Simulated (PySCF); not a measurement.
## Distorted geometries of [Gd(mal)]2+

[Gd(mal)]2+ (singlet in the valence; each metal's 4f electrons, 7 of them, lie in its core potential, out of spins and levels). PySCF 2.14.0, RKS BP86, Gd lcecp-1-SVP with ECP53, O def2-SVP, C def2-SVP, H def2-SVP; non-relativistic Hamiltonian with scalar-relativistic core potentials where named; density fitting; no spin-orbit coupling. Relaxed geometry:

```xyz
9

Gd    0.0000    0.0000   -0.5452
O     1.3180    0.0000    1.0647
O    -1.3180    0.0000    1.0647
C     1.2310    0.0000    2.3812
C    -1.2310    0.0000    2.3812
C     0.0000    0.0000    3.0574
H     2.1981    0.0000    2.9251
H    -2.1981    0.0000    2.9251
H     0.0000    0.0000    4.1594
```

**Question.** Order these distorted geometries by energy above the relaxed one, lowest first.
A.
```xyz
9

Gd    0.1677    0.0043   -0.5627
O     1.2358    0.0036    1.0652
O    -1.1901   -0.0701    0.9406
C     1.0822   -0.0382    2.2968
C    -1.2384    0.1068    2.2872
C    -0.1139    0.0727    3.1178
H     2.1538   -0.1664    3.0294
H    -2.1773    0.0512    3.0359
H     0.0802    0.0361    4.2035
```
B.
```xyz
9

Gd   -0.0162    0.0385   -0.5554
O     1.3735    0.0200    1.0779
O    -1.3432    0.0376    1.0669
C     1.2421   -0.0767    2.3934
C    -1.2064   -0.0208    2.3972
C    -0.0320   -0.0082    3.0570
H     2.2211    0.0171    2.8991
H    -2.2212   -0.0019    2.9080
H    -0.0178   -0.0056    4.1696
```
C.
```xyz
9

Gd   -0.3286    0.1223   -0.8600
O     1.4198   -0.0803    1.0707
O    -1.0535   -0.0058    0.9157
C     1.0376    0.0345    2.7131
C    -0.9904   -0.2101    2.3715
C    -0.0427    0.0026    3.2366
H     2.2761   -0.0925    2.8422
H    -2.1849   -0.0573    3.1356
H    -0.1334    0.2865    3.9884
```

**Answer.** B (0.23 eV), A (1.77 eV), C (10.48 eV).

**Question.** Which forces (eV/Å) act in the one that lies 1.77 eV up?

**Answer.** 
```
Gd  -1.47 -0.03 -3.46
O    2.16  0.07 -0.63
O   -1.54  0.73  2.49
C    3.32 -0.24  7.94
C   -1.96 -1.25  2.54
C    2.34  0.01 -3.89
H   -2.57  0.23 -2.28
H    0.55  0.30 -2.69
H   -0.82  0.17 -0.01
```
Forces carry noise of the integration grid, about 0.01 to 0.03 eV/Å.

An lcecp potential fixes the number of 4f electrons, so in runs with it no electron can move into or out of that shell.

Cost: 4 timed runs behind this (inputs of 9 atoms) took 11 to 72 s of wall time each, on 2 threads of Arm Neoverse N1. The hosts were shared with other jobs.
